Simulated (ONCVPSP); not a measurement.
**Cutoff test, niobium, ONCV**

Nb (Z = 41), optimised norm-conserving Vanderbilt (ONCV), made with ONCVPSP 4.0.1 (LDA (Perdew-Wang 92), scalar-relativistic). Core [Ar] 3d10, reference 4s2 4p6 4d4.5 5s0.5. Waves: 4s+5s: rc 1.95 bohr, ncon 4, nbas 8, qcut 5.6 1/bohr, 3 projectors, debl 2.8 Ha; 4p: rc 1.95 bohr, ncon 4, nbas 7, qcut 6.5 1/bohr, local; 4d: rc 2.75 bohr, ncon 4, nbas 8, qcut 4.6 1/bohr, 1 projector. Local part: the p channel. Core correction: none.

Task: For each optimised wave give the share of its norm inside rc, the residual kinetic energy above qcut (Ha) and the cutoffs (Ha) for errors of 10, 1, 0.1 and 0.01 mHa per electron.

Result:

```csv
wave,norm inside rc,residual KE,10 mHa,1 mHa,0.1 mHa,0.01 mHa
4s,0.959,2.1e-05,4.4,11.0,13.8,25.6
5s,0.060,2.3e-05,3.3,10.2,13.7,21.6
s projector 3,0.122,5.6e-04,10.2,14.7,25.0,58.0
4p,0.903,3.2e-07,8.7,11.2,13.4,15.1
4d,0.724,1.1e-04,7.2,9.0,11.8,29.4
```

The occupied waves need 11 Ha and 14 Ha for 1 and 0.1 mHa.

Cost: the ONCVPSP run behind this took 6.6 s on one thread (processor not recorded). Command: `oncvpsp.x < Nb.dat > Nb.out`.
